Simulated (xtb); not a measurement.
C2H6BO2, charge +1, singlet, geometry from GFN2-xTB (a state made from the parent by changing its charge); GFN2-xTB (xtb 6.7.1).

Here is a job for xtb.
```
$ xtb mol.xyz --gfn 2 --chrg 1 --acc 0.0001 --json

# file mol.xyz
11

C      2.57107882     0.39812957     0.27643580
O      1.18896091     0.12638107     0.27170572
B      0.00093507    -0.00662441     0.00002942
O     -1.17715504    -0.21001889    -0.27133430
C     -2.58048468    -0.33149444    -0.27673172
H      2.72426115     1.46650936     0.43936468
H      3.02888197    -0.17135893     1.08740417
H      3.00306109     0.09881213    -0.67998314
H     -2.91391717    -0.73034551     0.68278765
H     -3.02319774     0.65128439    -0.44876934
H     -2.86177643    -1.01248767    -1.08214696
```

It wrote (shortened):

```
   ID    Z sym.   atoms
    1    6 C      1, 5
    2    8 O      2, 4
    3    5 B      3
    4    1 H      6-11

           -------------------------------------------------
          |                Calculation Setup                |
           -------------------------------------------------

           -------------------------------------------------
          |                 G F N 2 - x T B                 |
           -------------------------------------------------

          ...................................................
          :                      SETUP                      :
          :.................................................:
          :  # basis functions                  26          :
          :  # atomic orbitals                  26          :
          :  # shells                           16          :
          :  # electrons                        28          :
          :  max. iterations                   250          :
          :  Hamiltonian                  GFN2-xTB          :
          :  restarted?                      false          :
          :  GBSA solvation                  false          :
          :  PC potential                    false          :
          :  electronic temp.          300.0000000     K    :
          :  accuracy                    0.0001000          :
          :  -> integral cutoff          0.6500000E+02      :
          :  -> integral neglect         0.1000000E-11      :
          :  -> SCF convergence          0.1000000E-09 Eh   :
          :  -> wf. convergence          0.1000000E-07 e    :
          :  Broyden damping             0.4000000          :
          :  net charge                          1          :
          :  unpaired electrons                  0          :
          ...................................................

 iter      E             dE          RMSdq      gap      omega  full diag
   1    -16.4548444 -0.164548E+02  0.780E+00    8.90       0.0  T
   2    -16.5249351 -0.700907E-01  0.493E+00    7.24       1.0  T
   3    -16.5246053  0.329777E-03  0.138E+00    8.22       1.0  T
   4    -16.5325255 -0.792016E-02  0.456E-01    7.62       1.0  T
   5    -16.5331601 -0.634652E-03  0.305E-01    7.84       1.0  T
   6    -16.5335725 -0.412317E-03  0.812E-02    7.69       1.0  T
   7    -16.5336280 -0.555174E-04  0.322E-02    7.73       1.0  T
   8    -16.5336401 -0.121572E-04  0.131E-02    7.71       2.3  T
   9    -16.5336425 -0.231238E-05  0.369E-03    7.72       8.2  T
  10    -16.5336426 -0.171489E-06  0.259E-04    7.72     116.4  T
  11    -16.5336426 -0.342997E-09  0.689E-05    7.72     437.9  T
  12    -16.5336426 -0.336797E-11  0.136E-05    7.72    2218.8  T
  13    -16.5336426  0.131450E-12  0.536E-06    7.72    5622.0  T
  14    -16.5336426 -0.419220E-12  0.224E-07    7.72  100000.0  T
  15    -16.5336426 -0.177636E-13  0.575E-08    7.72  100000.0  T
  16    -16.5336426 -0.710543E-14  0.106E-08    7.72  100000.0  T

   *** convergence criteria satisfied after 16 iterations ***

         :::::::::::::::::::::::::::::::::::::::::::::::::::::
         ::                     SUMMARY                     ::
         :::::::::::::::::::::::::::::::::::::::::::::::::::::
         :: total energy             -16.336819172157 Eh    ::
         :: gradient norm              0.000064776704 Eh/a0 ::
         :: HOMO-LUMO gap              7.720702242185 eV    ::
         ::.................................................::
         :: SCC energy               -16.533653175874 Eh    ::
         :: -> isotropic ES            0.131277373811 Eh    ::
         :: -> anisotropic ES         -0.006651854982 Eh    ::
         :: -> anisotropic XC          0.004574741287 Eh    ::
         :: -> dispersion             -0.003415766484 Eh    ::
         :: repulsion energy           0.196834003717 Eh    ::
         :: add. restraining           0.000000000000 Eh    ::
         :: total charge               1.000000000000 e     ::
         :::::::::::::::::::::::::::::::::::::::::::::::::::::

           -------------------------------------------------
          |                Property Printout                |
           -------------------------------------------------

    * Orbital Energies and Occupations

         #    Occupation            Energy/Eh            Energy/eV
      -------------------------------------------------------------
         1        2.0000           -0.9398571             -25.5748
         2        2.0000           -0.9381274             -25.5277
         3        2.0000           -0.8816369             -23.9906
         4        2.0000           -0.8554278             -23.2774
         5        2.0000           -0.7977974             -21.7092
         6        2.0000           -0.7968173             -21.6825
         7        2.0000           -0.7585791             -20.6420
         8        2.0000           -0.7515617             -20.4510
         9        2.0000           -0.7467270             -20.3195
        10        2.0000           -0.7443701             -20.2553
        11        2.0000           -0.6610210             -17.9873
        12        2.0000           -0.6603877             -17.9701
        13        2.0000           -0.6321616             -17.2020
        14        2.0000           -0.6304638             -17.1558 (HOMO)
        15                         -0.3467332              -9.4351 (LUMO)
        16                         -0.3377459              -9.1905
        17                         -0.2828731              -7.6974
        18                         -0.1416462              -3.8544
        19                         -0.0332328              -0.9043
        20                         -0.0326766              -0.8892
        21                          0.0316486               0.8612
        22                          0.0327468               0.8911
        23                          0.0394189               1.0726
        24                          0.0395817               1.0771
        25                          0.1890421               5.1441
        26                          1.2348797              33.6028
      -------------------------------------------------------------
                  HL-Gap            0.2837306 Eh            7.7207 eV
             Fermi-level           -0.4885985 Eh          -13.2954 eV

     #   Z          covCN         q      C6AA      α(0)
     1   6 C        3.624    -0.003    21.075     6.616
     2   8 O        1.639    -0.122    16.176     5.429
     3   5 B        1.580     0.490    32.028    11.926
     4   8 O        1.639    -0.122    16.176     5.429
     5   6 C        3.624    -0.003    21.075     6.616
     6   1 H        0.924     0.125     1.571     1.960
     7   1 H        0.924     0.132     1.522     1.929
     8   1 H        0.924     0.123     1.591     1.973
     9   1 H        0.924     0.123     1.591     1.973
    10   1 H        0.924     0.125     1.571     1.960
    11   1 H        0.924     0.132     1.522     1.929

 Mol. C6AA /au·bohr⁶  :        906.780462
 Mol. C8AA /au·bohr⁸  :      21259.915224
 Mol. α(0) /au        :         47.740092

Wiberg/Mayer (AO) data.
largest (>0.10) Wiberg bond orders for each atom

 ---------------------------------------------------------------------------
     #   Z sym  total        # sym  WBO       # sym  WBO       # sym  WBO
 ---------------------------------------------------------------------------
     1   6 C    3.823 --     8 H    0.962     6 H    0.962     7 H    0.961
                             2 O    0.898
     2   8 O    2.720 --     3 B    1.641     1 C    0.898     4 O    0.153
     3   5 B    3.435 --     2 O    1.641     4 O    1.641
     4   8 O    2.720 --     3 B    1.641     5 C    0.898     2 O    0.153
     5   6 C    3.823 --     9 H    0.962    10 H    0.962    11 H    0.961
                             4 O    0.898
     6   1 H    0.984 --     1 C    0.962
     7   1 H    0.982 --     1 C    0.961
     8   1 H    0.984 --     1 C    0.962
     9   1 H    0.984 --     5 C    0.962
    10   1 H    0.984 --     5 C    0.962
    11   1 H    0.982 --     5 C    0.961
 ---------------------------------------------------------------------------

Topologies differ in total number of bonds
Writing topology from bond orders to xtbtopo.mol

molecular dipole:
                 x           y           z       tot (Debye)
 q only:       -0.010       0.073      -0.000
   full:       -0.012       0.083      -0.000       0.214
molecular quadrupole (traceless):
                xx          xy          yy          xz          yz          zz
 q only:       20.157       4.344      -9.904       3.131       0.443     -10.253
  q+dip:       16.410       3.538      -8.066       2.817       0.399      -8.344
   full:       16.365       3.521      -8.007       2.386       0.337      -8.358

           -------------------------------------------------
          | TOTAL ENERGY              -16.336819172157 Eh   |
          | GRADIENT NORM               0.000064776704 Eh/α |
          | HOMO-LUMO GAP               7.720702242185 eV   |
           -------------------------------------------------

normal termination of xtb
```
